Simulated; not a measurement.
Species: Yb10+. Configuration: [Kr] 4d10 4f9 5s2 5p3 (not the ground configuration). All-electron calculation, scalar-relativistic Kohn-Sham, r2SCAN, spin-polarised, spherical densities, finite nucleus; open shells are filled with parallel spins first (spin-orbit coupling, left out, can overturn this in heavy ions); meta-GGA in the generalised Kohn-Sham scheme; Fermi nuclear charge, rms radius 5.3108 fm. Program: a radial shooting solver on a logarithmic mesh with Libxc functionals.

Normalised radial functions P(r) = r R(r), r in bohr:

| r | 5s up | 5s down | 4f up |
|---|---|---|---|
| 0.00108 | 0.0665 | 0.0663 | 0.0000 |
| 0.001237 | 0.0739 | 0.0736 | 0.0000 |
| 0.001417 | 0.0819 | 0.0816 | 0.0000 |
| 0.001624 | 0.0905 | 0.0902 | 0.0000 |
| 0.00186 | 0.0998 | 0.0995 | 0.0000 |
| 0.002114 | 0.1091 | 0.1088 | 0.0000 |
| 0.002422 | 0.1196 | 0.1192 | 0.0000 |
| 0.002775 | 0.1306 | 0.1301 | 0.0000 |
| 0.003179 | 0.1419 | 0.1414 | 0.0000 |
| 0.003642 | 0.1533 | 0.1528 | 0.0000 |
| 0.004173 | 0.1646 | 0.1640 | 0.0000 |
| 0.004781 | 0.1754 | 0.1748 | 0.0000 |
| 0.005477 | 0.1852 | 0.1845 | 0.0000 |
| 0.006275 | 0.1934 | 0.1927 | 0.0000 |
| 0.00719 | 0.1993 | 0.1986 | 0.0000 |
| 0.008237 | 0.2019 | 0.2012 | 0.0000 |
| 0.009437 | 0.2004 | 0.1997 | 0.0001 |
| 0.01081 | 0.1935 | 0.1928 | 0.0001 |
| 0.01239 | 0.1801 | 0.1795 | 0.0001 |
| 0.01419 | 0.1590 | 0.1585 | 0.0002 |
| 0.01626 | 0.1293 | 0.1288 | 0.0004 |
| 0.01848 | 0.0927 | 0.0924 | 0.0006 |
| 0.02117 | 0.0447 | 0.0445 | 0.0010 |
| 0.02426 | -0.0121 | -0.0121 | 0.0016 |
| 0.02779 | -0.0758 | -0.0755 | 0.0026 |
| 0.03184 | -0.1428 | -0.1424 | 0.0041 |
| 0.03648 | -0.2082 | -0.2075 | 0.0065 |
| 0.04179 | -0.2649 | -0.2640 | 0.0103 |
| 0.04788 | -0.3044 | -0.3033 | 0.0160 |
| 0.05485 | -0.3176 | -0.3165 | 0.0247 |
| 0.06284 | -0.2960 | -0.2949 | 0.0376 |
| 0.072 | -0.2337 | -0.2327 | 0.0564 |
| 0.08249 | -0.1300 | -0.1294 | 0.0832 |
| 0.0945 | 0.0081 | 0.0083 | 0.1206 |
| 0.1083 | 0.1643 | 0.1640 | 0.1717 |
| 0.124 | 0.3129 | 0.3120 | 0.2392 |
| 0.1421 | 0.4215 | 0.4201 | 0.3256 |
| 0.1615 | 0.4578 | 0.4560 | 0.4253 |
| 0.1851 | 0.4031 | 0.4011 | 0.5500 |
| 0.212 | 0.2460 | 0.2441 | 0.6906 |
| 0.2429 | 0.0059 | 0.0045 | 0.8404 |
| 0.2783 | -0.2706 | -0.2709 | 0.9893 |
| 0.3188 | -0.5154 | -0.5146 | 1.1244 |
| 0.3653 | -0.6561 | -0.6543 | 1.2320 |
| 0.4185 | -0.6373 | -0.6353 | 1.2968 |
| 0.4794 | -0.4415 | -0.4403 | 1.3086 |
| 0.5493 | -0.0991 | -0.0989 | 1.2643 |
| 0.6293 | 0.3191 | 0.3178 | 1.1690 |
| 0.721 | 0.7224 | 0.7185 | 1.0336 |
| 0.826 | 1.0268 | 1.0204 | 0.8720 |
| 0.9464 | 1.1753 | 1.1689 | 0.6991 |
| 1.084 | 1.1537 | 1.1497 | 0.5296 |
| 1.242 | 0.9913 | 0.9917 | 0.3753 |
| 1.412 | 0.7638 | 0.7688 | 0.2526 |
| 1.617 | 0.5086 | 0.5172 | 0.1516 |
| 1.853 | 0.2933 | 0.3029 | 0.0817 |
| 2.123 | 0.1443 | 0.1524 | 0.0387 |
| 2.432 | 0.0595 | 0.0648 | 0.0158 |
| 2.787 | 0.0202 | 0.0228 | 0.0055 |
| 3.193 | 0.0055 | 0.0065 | 0.0016 |
| 3.658 | 0.0012 | 0.0015 | 0.0004 |

5s up: eigenvalue -226.88 eV, 4 radial nodes at r = 0.0236, 0.0938, 0.244, 0.568 bohr, <r> = 1.05 bohr, 90 % of the charge inside 1.48 bohr. 5s down: eigenvalue -217.09 eV, 4 radial nodes at r = 0.0236, 0.0938, 0.243, 0.568 bohr, <r> = 1.06 bohr, 90 % of the charge inside 1.49 bohr. 4f up: eigenvalue -201.02 eV, 0 radial nodes, <r> = 0.608 bohr, 90 % of the charge inside 0.975 bohr.

Timing: the run behind this needed 0.28 s on one thread (processor not recorded).
